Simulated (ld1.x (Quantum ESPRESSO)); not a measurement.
# Building the RRKJ potential for aluminium (Al) (PBE, scalar-relativistic).

Input for ld1.x (Quantum ESPRESSO) 7.5:

```
&input
   title='Al', zed=13., rel=1, dft='PBE', iswitch=3,
   config='[Ne] 3s1.5 3p1.5',
   nld=2, rlderiv=0.95, eminld=-10.0, emaxld=5.0, deld=0.04
 /
 &inputp
   pseudotype=2, tm=.false., rho0=0.02, lloc=-1, rcloc=0.55,
   nlcc=.true.,
   file_pseudopw='Al.UPF', file_wfcaegen='ae.wfc', file_wfcncgen='nc.wfc', file_beta='beta', file_chi='chi'
 /
2
2S  1  0   2.00   0.00  0.85  0.85  0.0
2P  2  1   6.00   0.00  0.50  0.50  0.0
 &test
   configts(1)='2s2 2p6 3s1.5 3p1.5'
 /
```

Command:

```bash
ld1.x < Al.in > Al.out
```

Resulting log (shortened: banner, matrices, multipoles, cross overlaps and the repeated all-electron block are left out):

```
Program LD1 v.7.5
     --------------------------- All-electron run ----------------------------

     Al
     scalar relativistic calculation

     atomic number is 13.00
     dft =PBE   lsd =0 sic =0 latt =0  beta=0.20 tr2=1.0E-14
     Exchange-correlation= PBE
                           (   1   4   3   4   0   0   0)
     mesh =1135 r(mesh) = 100.48924 a.u. xmin = -7.00 dx = 0.01250
     1 Ry =  13.60569312 eV, c = 137.03599908

     n l     nl                  e(Ry)          e(Ha)          e(eV)
     1 0     1S 1( 2.00)      -111.1375       -55.5687     -1512.1024
     2 0     2S 1( 2.00)        -8.0184        -4.0092      -109.0960
     2 1     2P 1( 6.00)        -5.1867        -2.5933       -70.5686
     3 0     3S 1( 1.50)        -0.6013        -0.3006        -8.1808
     3 1     3P 1( 1.50)        -0.2234        -0.1117        -3.0398

     final scf error:  9.6E-15 reached in  24 iterations

     Etot =    -485.183320 Ry,    -242.591660 Ha,   -6601.255363 eV

     Ekin =     486.066263 Ry,     243.033132 Ha,    6613.268416 eV
     Encl =   -1159.628875 Ry,    -579.814438 Ha,  -15777.554611 eV
     Eh   =     225.191791 Ry,     112.595895 Ha,    3063.890401 eV
     Exc  =     -36.812499 Ry,     -18.406250 Ha,    -500.859569 eV

     normalization and overlap integrals

     s(1S/1S) =  1.000000  <r> =   0.1202  <r2> =    0.0195  r(max) =   0.0779
     s(2S/2S) =  1.000000  <r> =   0.6259  <r2> =    0.4698  r(max) =   0.4954
     s(2P/2P) =  1.000000  <r> =   0.6031  <r2> =    0.4625  r(max) =   0.4264
     s(3S/3S) =  1.000000  <r> =   2.5180  <r2> =    7.3961  r(max) =   2.0856
     s(3P/3P) =  1.000000  <r> =   3.3592  <r2> =   13.5582  r(max) =   2.6118

     ------------------------ End of All-electron run ------------------------

     --------------------- Generating NC pseudopotential ---------------------

      Generating local potential from pseudized AE potential:
      Matching radius rcloc =   0.5500

      Local pseudo, rcloc= 0.554 Estimated cut-off energy=    77.36 Ry

      Computing core charge for nlcc:

       r > 0.17 : true rho core
       r < 0.17 : rho core = a sin(br)/r    a=  59.10  b=  14.45

      Integrated core pseudo-charge :   4.12

      Wfc   2S  rcut= 0.848  Estimated cut-off energy=       69.73 Ry
      Using 4 Bessel functions for this wfc, rho(0) = 0.020
      This function has    0 nodes for 0 < r <    0.848

      Wfc   2P  rcut= 0.502  Estimated cut-off energy=      694.10 Ry
      This function has    0 nodes for 0 < r <    0.502

     ------------------- End of pseudopotential generation -------------------

     Computing logarithmic derivative in   0.95487
     Computing logarithmic derivative in   0.95487
     Computing the partial wave expansion
     R is outside the sphere for l=    0 j= 0.00
     R is outside the sphere for l=    1 j= 0.00

     ---------------------- Testing the pseudopotential ----------------------

     Al
     scalar relativistic calculation

     atomic number is 13.00   valence charge is 11.00
     dft =PBE   lsd =0 sic =0 latt =0  beta=0.20 tr2=1.0E-14
     mesh =1135 r(mesh) = 100.48924 xmin = -7.00 dx = 0.01250

     n l     nl             e AE (Ry)        e PS (Ry)    De AE-PS (Ry)
     1 0     2S   1( 2.00)       -8.01841       -8.01841        0.00001
     2 1     2P   1( 6.00)       -5.18670       -5.18690        0.00020
     2 0     3S   1( 1.50)       -0.60128       -0.59670       -0.00458
     3 1     3P   1( 1.50)       -0.22342       -0.22311       -0.00031

     eps = 3.4E-15  iter = 19

     Etot =    -485.183320 Ry,    -242.591660 Ha,   -6601.255363 eV
     Etotps =  -168.626189 Ry,     -84.313094 Ha,   -2294.276175 eV

     Ekin =     131.168933 Ry,      65.584466 Ha,    1784.644249 eV
     Encl =    -367.574824 Ry,    -183.787412 Ha,   -5001.110250 eV
     Ehrt =     118.846574 Ry,      59.423287 Ha,    1616.990010 eV
     Ecxc =     -27.773282 Ry,     -13.886641 Ha,    -377.874757 eV
     (Ecc =      -6.649002 Ry,      -3.324501 Ha,     -90.464286 eV)
     Epseu=     -23.293589 Ry,     -11.646795 Ha,    -316.925427 eV

     ---------------------- End of pseudopotential test ----------------------
```

ld1.x takes every shell without a wave as core, so the model core holds the 3p, 3s electrons as well and exchange and correlation see them twice. This cancels in the reference configuration, but the file is broken for other ones, and its errors say nothing about a proper core correction.

Generation and configuration tests took about 1.4 s on one core of a shared server CPU.

Transferability test of the new file with ld1.x, input:

```
&input
   title='Al', zed=13., rel=1, dft='PBE', iswitch=2,
   config='[Ne] 3s1.5 3p1.5'
 /
 &test
   file_pseudo='Al.UPF', nconf=8,
   configts(1)='2s2 2p6 3s1.5 3p1.5',
   configts(2)='2s2 2p6 3s2 3p1',
   configts(3)='2s2 2p6 3s2 3p0',
   configts(4)='2s2 2p6 3s1 3p0',
   configts(5)='2s2 2p5 3s2 3p1',
   configts(6)='2s2 2p6 3s2 3p0.5',
   configts(7)='2s2 2p6 3s0 3p0',
   configts(8)='2s2 2p6 3s2 3p1.3'
 /
```

```bash
ld1.x < Al.test.in > Al.test.out
```

Pseudopotential blocks of its output, shortened (energy terms left out):

```
     ---------------------- Testing the pseudopotential ----------------------

     n l     nl             e AE (Ry)        e PS (Ry)    De AE-PS (Ry)
     1 0     2S   1( 2.00)       -8.01841       -8.01841        0.00001
     2 1     2P   1( 6.00)       -5.18670       -5.18690        0.00020
     2 0     3S   1( 1.50)       -0.60128       -0.59670       -0.00458
     3 1     3P   1( 1.50)       -0.22342       -0.22311       -0.00031

     eps = 6.0E-15  iter = 17

     Etot =    -485.183320 Ry,    -242.591660 Ha,   -6601.255363 eV
     Etotps =  -168.626187 Ry,     -84.313094 Ha,   -2294.276157 eV

     ---------------------- End of pseudopotential test ----------------------

          ---------------------- Testing the pseudopotential ----------------------

     n l     nl             e AE (Ry)        e PS (Ry)    De AE-PS (Ry)
     1 0     2S   1( 2.00)       -7.94999       -7.95556        0.00557  !
     2 1     2P   1( 6.00)       -5.11868       -5.12464        0.00596  !
     2 0     3S   1( 2.00)       -0.56982       -0.56638       -0.00344
     3 1     3P   1( 1.00)       -0.19934       -0.20112        0.00178

     eps = 6.5E-15  iter = 18

     Etot =    -485.370441 Ry,    -242.685221 Ha,   -6603.801276 eV
     Etotps =  -168.810941 Ry,     -84.405470 Ha,   -2296.789855 eV
     dEtot_ae =      -0.187121 Ry
     dEtot_ps =      -0.184753 Ry,   Delta E=      -0.002368 Ry

     ---------------------- End of pseudopotential test ----------------------

          ---------------------- Testing the pseudopotential ----------------------

     n l     nl             e AE (Ry)        e PS (Ry)    De AE-PS (Ry)
     1 0     2S   1( 2.00)       -8.56277       -8.57823        0.01546  !
     2 1     2P   1( 6.00)       -5.73230       -5.74860        0.01631  !
     2 0     3S   1( 2.00)       -1.08854       -1.10528        0.01675  !
     3 1     3P   1( 0.00)       -0.66543       -0.69293        0.02750  !

     eps = 9.4E-15  iter = 16

     Etot =    -484.946999 Ry,    -242.473499 Ha,   -6598.040044 eV
     Etotps =  -168.374117 Ry,     -84.187059 Ha,   -2290.846568 eV
     dEtot_ae =       0.236322 Ry
     dEtot_ps =       0.252070 Ry,   Delta E=      -0.015748 Ry

     ---------------------- End of pseudopotential test ----------------------

          ---------------------- Testing the pseudopotential ----------------------

     n l     nl             e AE (Ry)        e PS (Ry)    De AE-PS (Ry)
     1 0     2S   1( 2.00)       -9.46422       -9.47464        0.01041  !
     2 1     2P   1( 6.00)       -6.63407       -6.64559        0.01151  !
     2 0     3S   1( 1.00)       -1.74543       -1.79494        0.04951  !
     3 1     3P   1( 0.00)       -1.26440       -1.33017        0.06577  !

     eps = 2.5E-15  iter = 14

     Etot =    -483.533964 Ry,    -241.766982 Ha,   -6578.814726 eV
     Etotps =  -166.929622 Ry,     -83.464811 Ha,   -2271.193212 eV
     dEtot_ae =       1.649356 Ry
     dEtot_ps =       1.696565 Ry,   Delta E=      -0.047209 Ry

     ---------------------- End of pseudopotential test ----------------------

          ---------------------- Testing the pseudopotential ----------------------

     n l     nl             e AE (Ry)        e PS (Ry)    De AE-PS (Ry)
     1 0     2S   1( 2.00)       -9.88722       -9.90109        0.01387  !
     2 1     2P   1( 5.00)       -7.11150       -7.14569        0.03418  !
     2 0     3S   1( 2.00)       -1.33962       -1.33194       -0.00768  !
     3 1     3P   1( 1.00)       -0.84792       -0.85568        0.00776  !

     eps = 9.2E-15  iter = 14

     Etot =    -479.283753 Ry,    -239.641876 Ha,   -6520.987656 eV
     Etotps =  -162.702307 Ry,     -81.351153 Ha,   -2213.677659 eV
     dEtot_ae =       5.899568 Ry
     dEtot_ps =       5.923880 Ry,   Delta E=      -0.024313 Ry

     ---------------------- End of pseudopotential test ----------------------

          ---------------------- Testing the pseudopotential ----------------------

     n l     nl             e AE (Ry)        e PS (Ry)    De AE-PS (Ry)
     1 0     2S   1( 2.00)       -8.23211       -8.24318        0.01107  !
     2 1     2P   1( 6.00)       -5.40112       -5.41277        0.01165  !
     2 0     3S   1( 2.00)       -0.81538       -0.82046        0.00508  !
     3 1     3P   1( 0.50)       -0.41902       -0.43176        0.01273  !

     eps = 6.5E-15  iter = 17

     Etot =    -485.217152 Ry,    -242.608576 Ha,   -6601.715673 eV
     Etotps =  -168.654153 Ry,     -84.327077 Ha,   -2294.656650 eV
     dEtot_ae =      -0.033832 Ry
     dEtot_ps =      -0.027966 Ry,   Delta E=      -0.005866 Ry

     ---------------------- End of pseudopotential test ----------------------

          ---------------------- Testing the pseudopotential ----------------------

     n l     nl             e AE (Ry)        e PS (Ry)    De AE-PS (Ry)
     1 0     2S   1( 2.00)      -10.48406      -10.48188       -0.00218
     2 1     2P   1( 6.00)       -7.65394       -7.65377       -0.00017
     2 0     3S   1( 0.00)       -2.40341       -2.54128        0.13787  !
     3 1     3P   1( 0.00)       -1.85342       -2.03332        0.17990  !

     eps = 8.5E-15  iter = 11

     Etot =    -481.443415 Ry,    -240.721707 Ha,   -6550.371360 eV
     Etotps =  -164.765310 Ry,     -82.382655 Ha,   -2241.746248 eV
     dEtot_ae =       3.739905 Ry
     dEtot_ps =       3.860877 Ry,   Delta E=      -0.120972 Ry

     ---------------------- End of pseudopotential test ----------------------

          ---------------------- Testing the pseudopotential ----------------------

     n l     nl             e AE (Ry)        e PS (Ry)    De AE-PS (Ry)
     1 0     2S   1( 2.00)       -7.80868       -7.81083        0.00214
     2 1     2P   1( 6.00)       -4.97726       -4.97973        0.00248
     2 0     3S   1( 2.00)       -0.44077       -0.43357       -0.00721  !
     3 1     3P   1( 1.30)       -0.08482       -0.08165       -0.00318

     eps = 8.4E-15  iter = 18

     Etot =    -485.412675 Ry,    -242.706338 Ha,   -6604.375895 eV
     Etotps =  -168.852932 Ry,     -84.426466 Ha,   -2297.361176 eV
     dEtot_ae =      -0.229355 Ry
     dEtot_ps =      -0.226745 Ry,   Delta E=      -0.002610 Ry

     ---------------------- End of pseudopotential test ----------------------
```
